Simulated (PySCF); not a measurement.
# Computed structure and properties of Ra2OF2

System: Ra2OF2 (singlet); start: displaced along the imaginary mode (C2v). Method: PySCF 2.14.0, RKS BP86, Ra CRENBL with ECP78, O def2-SVP, F def2-SVP; non-relativistic Hamiltonian with scalar-relativistic core potentials where named; density fitting; no spin-orbit coupling.

Input of the relaxation:

```python
mol = gto.M(atom='''
Ra     0.02195    -0.00429     2.44693
Ra     0.02195    -0.00429    -2.44693
O     -0.24536     0.04794    -0.00000
F     -0.15789     0.03085     4.86696
F     -0.15789     0.03085    -4.86696''',
    basis={'Ra': 'CRENBL', 'O': 'def2-SVP', 'F': 'def2-SVP'},
    ecp={'Ra': 'CRENBL'},
    charge=0, spin=0)
mf = dft.RKS(mol, xc='B88,P86')
mf.grids.atom_grid = (50, 194)
mf = mf.density_fit()  # fitting sets: Ra AutoAux, O def2-universal-JKFIT, F def2-universal-JKFIT
mf.conv_tol = 1e-08; mf.max_cycle = 55
mf.kernel(dm0)  # dm0: converged density of the start geometry
# quasi-Newton relaxation in Cartesian coordinates to a largest gradient under 0.00045 Eh/bohr, steps kept in the point group
```

Run from Python with OMP_NUM_THREADS=2; the lines above give its settings. Where DIIS fails, smearing, a level shift and second-order steps follow.
It took 100 s on 2 threads of Arm Neoverse V1 (shared host), from the converged density of the start.

Course of the relaxation:

| step | energy above end (eV) | largest force component within the symmetry (eV/Å) |
| --- | --- | --- |
| 0 | 1.1607 | 0.205 |
| 1 | 1.1295 | 0.239 |
| 2 | 0.9198 | 0.370 |
| 3 | 0.7687 | 0.937 |
| 4 | 0.6123 | 0.792 |
| 5 | 0.4895 | 0.457 |
| 6 | 0.4440 | 0.507 |
| 7 | 0.3765 | 0.217 |
| 19 | 0.0138 | 0.102 |
| 20 | 0.0031 | 0.112 |
| 21 | 0.0008 | 0.075 |
| 22 | 0.0003 | 0.028 |
| 23 | 0.0001 | 0.007 |
| 24 | 0.0000 | 0.001 |
(The steps between are left out.)

Relaxed geometry (C2v):

```xyz
5

Ra    0.7354   -0.1437    2.3386
Ra    0.7354   -0.1437   -2.3386
O     1.0581   -0.2068    0.0000
F    -1.5231    0.2976    2.6863
F    -1.5231    0.2976   -2.6863
```

| contact | Å |
| --- | --- |
| Ra1–O3 (O) | 2.362 |
| Ra1–F4 (F) | 2.327 |
| Ra2–F5 (F) | 2.327 |

On the finer grid (75, 302):

The HOMO is -4.07 eV, the LUMO is -1.78 eV and the dipole about the centre of mass is 10.85 D. The set of Mulliken populations of Ra1 outside the core potential is s 2.16, p 6.09, d 0.83. The D3(BJ) dispersion energy (not in the energies) is -0.173 eV.

```tsv
atom	Mulliken (e)	Löwdin (e)	spin (e)
Ra1	0.92	0.77	0.00
Ra2	0.92	0.77	0.00
O3	-0.82	-0.65	0.00
F4	-0.51	-0.44	0.00
F5	-0.51	-0.44	0.00
```

A rough frequency check found unstable modes, so this is probably a saddle point.

Rigid scan of O along the line from its metal:

| distance to O3 (Å) | energy (eV) |
| --- | --- |
| 2.06 | 0.955 |
| 2.16 | 0.405 |
| 2.26 | 0.097 |
| 2.36 | 0.000 |
| 2.46 | 0.096 |
| 2.56 | 0.391 |
| 2.76 | 1.690 |

Taking off one F (charge -1, singlet; the rest: singlet) in vacuum, both parts rigid, costs 8.40 eV; the small basis without counterpoise inflates it. Most of it is the attraction of opposite charges; other ways to part are cheaper, and one spin state was tried for the rest.

Rigid scan of F along the line from its metal:

```csv
distance to F4 (Å),energy (eV)
2.03,0.806
2.13,0.313
2.23,0.065
2.33,0.000
2.43,0.049
2.53,0.179
2.73,0.558
3.03,1.218
3.43,2.032
3.93,2.813
```

One start shape was tried, so this needn't be the lowest isomer.
